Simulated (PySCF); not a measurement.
The PySCF input:
```python
from pyscf import gto, scf
from pyscf.hessian import thermo

mol = gto.M(
    atom='''
F    -0.000000   -0.000000   -1.212660
B     0.000000    0.000000    0.000000
F     0.000000    0.000000    1.212660
''',
    basis='def2-svp',
    charge=1,
    spin=0,
    verbose=3,
)

mf = scf.RHF(mol)
mf.kernel()
hess = mf.Hessian().kernel()
freq = thermo.harmonic_analysis(mf.mol, hess)
print('frequencies / cm-1', freq['freq_wavenumber'].round(1))
th = thermo.thermo(mf, freq['freq_au'], 298.15, 101325)
thermo.dump_thermo(mf.mol, th)
```

Problem. Predict the harmonic frequencies (imaginary ones negative) from HF/def2-SVP, frequencies in PySCF.

Solution. 473, 473, 1086, 2216 cm⁻¹

Problem. What Mulliken (on the basis functions themselves) charges in atom order does HF/def2-SVP, frequencies give?

Solution. F1 0.12, B2 0.76, F3 0.12

Problem. What HOMO energy does HF/def2-SVP, frequencies give?

Solution. -28.55 eV

Problem. Estimate the HOMO-LUMO gap that HF/def2-SVP, frequencies returns for this input.

Solution. 23.92 eV

Problem. What is the computed number of basis functions (HF/def2-SVP, frequencies)?

Solution. 42
